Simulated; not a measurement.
A set of 12 reactions (hydrogenolysis), with CCSD(T)/CBS values in kJ/mol:

| reaction | ΔE |
| --- | --- |
| `[NH2][Mg][Br]` + H₂ → `[MgH][Br]` + NH₃ | 38.4 |
| `C[O][Al]([F])[O]C` + H₂ → `C[O][AlH][O]C` + H–F | 154.9 |
| `BNBN[SiH3]` + H₂ → `BNB` + `N[SiH3]` | 89.5 |
| `[CH3][Al]([OH])[O][SiH3]` + H₂ → `[CH3][AlH][O][SiH3]` + H₂O | 123.9 |
| `C[Si]1([SiH3])BO1` + H₂ → `[SiH3][SiH]1BO1` + CH₄ | -21.7 |
| `BC(C)(C)Cl` + H₂ → `CC(C)Cl` + BH₃ | 2.6 |
| `F[Si](F)(Cl)I` + H₂ → `F[SiH](Cl)I` + H–F | 120.0 |
| `N[SiH2][SiH2]Cl` + H₂ → `N[SiH3]` + `[SiH3]Cl` | -21.1 |
| `O[SiH](F)[SiH2]F` + H₂ → `O[SiH2][SiH2]F` + H–F | 128.0 |
| `[SiH3][SiH2][GeH2][GeH2][SiH2][SiH3]` + H₂ → `[SiH3][SiH2][GeH3]` + `[SiH3][SiH2][GeH3]` | 31.8 |
| `[CH3][Ga]([CH3])[OH]` + H₂ → `[CH3][GaH][CH3]` + H₂O | 59.1 |
| `C#CC1C=C1C` + H₂ → `CC1=CC1` + `C#C` | -25.3 |

Calculated with an electronic-structure code (gas phase, PBE0-D4/def2-TZVP geometries, no zero-point term in ΔE). CBS: MP2 limit from def2 TZ/QZ plus the TZ coupled-cluster correction, frozen cores. This one scheme is used for every species. Functionals use def2-TZVPP. B3LYP here is the variant with VWN-RPA as its local correlation; programs differ in this. def2 core potentials past Kr. For Br, Ga, Ge, I, Mg outer-core shells are correlated without core-valence functions, which leaves a few kJ/mol of doubt a bond. Scalar relativity is left out up to krypton. Each species was taken in one conformer, which may not be the lowest. Close contacts that the SMILES don't draw, and that count in the energies: Cl···B 2.09 Å in `BC(C)(C)Cl`.

Problem. Give the mean, mean absolute and largest difference (level minus CCSD(T)/CBS, kJ/mol) for: PBE-D4, B3LYP-D4, ωB97X-V, ωB97M-V, B2PLYP, PBE, r2SCAN, PBE0, HF/def2-TZVPP, CCSD/def2-TZVPP, CCSD(T)/def2-TZVPP, MP2/def2-QZVPP, SCS-MP2/def2-QZVPP, HF/CBS(def2). (Best estimate.)

Solution. The calculation gave: 
```tsv
level	mean	mean absolute	largest
PBE-D4	3.0	7.8	22.4
B3LYP-D4	0.8	2.6	-6.8
ωB97X-V	-2.7	3.8	-10.6
ωB97M-V	-0.9	3.2	-8.6
B2PLYP	-3.4	5.5	-17.9
PBE	-2.7	7.7	15.5
r2SCAN	4.0	6.2	13.1
PBE0	-6.6	7.9	-17.6
HF/def2-TZVPP	-22.6	22.6	-54.6
CCSD/def2-TZVPP	-6.3	6.3	-12.4
CCSD(T)/def2-TZVPP	-1.8	2.0	-5.8
MP2/def2-QZVPP	5.6	5.8	9.1
SCS-MP2/def2-QZVPP	-0.4	4.5	-9.2
HF/CBS(def2)	-22.1	22.3	-55.0
```

The largest T1 diagnostic in the set is 0.017, for `[SiH3][SiH]1BO1` (customary mark 0.02).

CCSD(T)/CBS is a level of theory with its own doubt, and the functionals carry their triple-zeta basis error, so these figures describe this set and don't rank the functionals.

Wall times of runs on species here (2 to 20 atoms): PBE-D4/def2-TZVPP single point (32 runs), 0.1 to 4.4 s each on 2 to 6 threads, plus one NVIDIA H100 GPU for one of the runs; B97M-V/def2-TZVPP single point (27 runs), 0.15 to 17 s each on 2 to 6 threads, plus one NVIDIA H100 GPU for one of the runs; MP2/def2-QZVPP single point (20 runs), 5.5 to 34 s each on 2 to 6 threads, plus one NVIDIA H100 GPU for one of the runs; PBE0-D4/def2-TZVP vibrational analysis (26 runs), 0.15 s to 3.6 min each on 2 to 4 threads. They ran on various AMD EPYC, Arm Neoverse and Intel Xeon processors (where recorded). Some hosts and some GPUs were shared, so the times are rough. The program was a development build.
